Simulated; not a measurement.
The numbers below are computed, except where a source is named.
All-electron atom: Sn+ in [Kr] 4d7 5p6 (not the ground configuration). Level of theory: scalar-relativistic Kohn-Sham, SCAN, spin-polarised, spherical densities, finite nucleus; open shells are filled with parallel spins first (spin-orbit coupling, left out, can overturn this in heavy ions); meta-GGA in the generalised Kohn-Sham scheme; Fermi nuclear charge, rms radius 4.6519 fm (a radial shooting solver on a logarithmic mesh with Libxc functionals).

X-ray form factor f0, the Fourier transform of the density (f0(0) = 49):

| sin(theta)/lambda (1/angstrom) | f0 (electrons) |
|---|---|
| 0.05 | 47.998 |
| 0.1 | 45.423 |
| 0.15 | 42.196 |
| 0.2 | 39.065 |
| 0.25 | 36.324 |
| 0.3 | 33.949 |
| 0.4 | 29.853 |
| 0.5 | 26.302 |
| 0.6 | 23.327 |
| 0.8 | 19.110 |
| 1 | 16.314 |
| 1.25 | 13.446 |
| 1.5 | 10.902 |
| 2 | 7.349 |

The run behind this needed 0.25 s on one thread (processor not recorded).
